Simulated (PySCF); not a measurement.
Magnetic shielding above rings: a mixed set.

Definitions: NICS(0) = −σiso at the ring centroid; NICS(1) = −σiso and NICS(1)zz = −σzz at ±1 Å along the ring normal z. Level: GIAO PBE0/pcSseg-1 (PySCF, non-relativistic, gas phase) on the GFN2-xTB geometries, one conformer each. Atom numbers follow the mapped SMILES.

Question: Order these rings by mean NICS(1)zz, lowest (most negative) first (ppm).
A. ring C3–C4–C5–O6–C7 in `[CH3:1][CH2:2][c:3]1[cH:4][cH:5][o:6][c:7]1[O-:8]` (charge -1)
B. ring C2–C3–C4–S5–C6 in `[SH:1][c:2]1[cH:3][cH:4][s:5][cH:6]1`
C. ring C4–C5–C6–C7–C8–C9 in `[O:1]=[C:2]([O-:3])[c:4]1[cH:5][cH:6][cH:7][c:8]2[c:9]1[CH2:10]2` (charge -1)
D. ring C4–C5–C6 in `[CH3:1][C@@H:2]([SH:3])[C@@H:4]1[CH2:5][C@@H:6]1[C:7]#[N:8]`
E. ring C3–N4–C5–C7–S8 in `[CH3:1][CH2:2][c:3]1[n:4][c:5]([CH3:6])[cH:7][s:8]1`

Answer: C (-27.4), B (-25.8), E (-24.3), D (-21.2), A (-15.8).

| SMILES | ring | NICS(0) | NICS(1) | NICS(1)zz | HOMA | rms pucker (Å) | ring atoms with four or more neighbours |
| --- | --- | --- | --- | --- | --- | --- | --- |
| O=C([O-])c1cccc2c1C2 | 6-membered carbocycle; formal bonds all aromatic | -8.9 | -11.9 | -27.4 | 0.87 | 0.00 | 0 |
| Sc1ccsc1 | 5-membered ring with S; formal bonds all aromatic | -12.8 | -11.0 | -25.8 | 0.79 | 0.00 | 0 |
| CCc1nc(C)cs1 | 5-membered ring with N and S; formal bonds all aromatic | -11.1 | -10.9 | -24.3 | 0.73 | 0.00 | 0 |
| C[C@@H](S)[C@@H]1C[C@@H]1C#N | 3-membered carbocycle; formal bonds all single | -43.5 | -8.8 | -21.2 | – | 0.00 | 3 |
| CCc1ccoc1[O-] | 5-membered ring with O; formal bonds all aromatic | -9.9 | -6.9 | -15.8 | -0.02 | 0.00 | 0 |

NICS(0) gives another order. The isotropic NICS(1) gives the same order. Over the 4 rings with a HOMA value its correlation coefficient with NICS(1)zz is -0.99. HOMA uses Krygowski's 1993 parameters; it is left out where a ring has a four-coordinate atom, a triple bond, no multiple bond or a kind of bond without parameters. NICS(1) and NICS(1)zz are means over the two faces.

Time and hardware: 5 timed runs behind this (PBE0/pcSseg-1 NMR shielding; inputs of 10 to 17 atoms) took 15 to 39 s of wall time each (median 26 s), on one thread of various Arm Neoverse and Intel Xeon processors. The hosts were shared, so the times are rough.
